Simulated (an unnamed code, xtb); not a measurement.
One start relaxed at several levels (xtb for GFN2-xTB, else the unnamed code in def2-TZVP; correlated levels with the program's default frozen cores; the unnamed code runs restricted): H4O2Si2, drawn as O1[SiH2]O[SiH2]1.

```xyz
8

Si    -0.0157     0.9409    -0.7350
O      0.6254     0.6604     0.8320
Si     0.0157    -0.9409     0.7350
O     -0.6254    -0.6604    -0.8320
H      1.0506     1.1731    -1.7210
H     -1.1025     1.9314    -0.7042
H     -1.0506    -1.1731     1.7210
H      1.1026    -1.9314     0.7042
```
Charge 0, spin multiplicity 1.

MP2 started from a stationary point reached with PBE/def2-TZVP. Bonds are judged by distance (1.2 times the sum of covalent radii, 1.32 for bridging hydrogen, 1.5 where pieces are held stiffly; atoms across a flat four-ring of two O, N, S or halogen bridges, and doubly bridged s-block atoms, are not joined).

| level | first stationary point | lowering from it (kcal/mol) | final structure | point group | O–Si bonds (Å) | Si–H bonds (Å) | lowest mode (cm⁻¹) | rough cost (core-s, shared machine) |
|---|---|---|---|---|---|---|---|---|
| GFN2-xTB | minimum | 0.0 | same bonds | D2h | 1.670 | 1.444 | 230 | - |
| PBE | minimum | 0.0 | same bonds | D2h | 1.693 | 1.491 | 207 | 20 |
| PBE0 | minimum | 0.0 | same bonds | D2h | 1.674 | 1.480 | 221 | 100 |
| MP2 | minimum | 0.0 | same bonds | D2h | ___ | ___ | ___ | 90 (from a pre-relaxed start) |

Task: Estimate the withheld MP2 entries.

Result: 
- MP2, O–Si bonds (Å): 1.682
- MP2, Si–H bonds (Å): 1.471
- MP2, lowest mode (cm⁻¹): 224
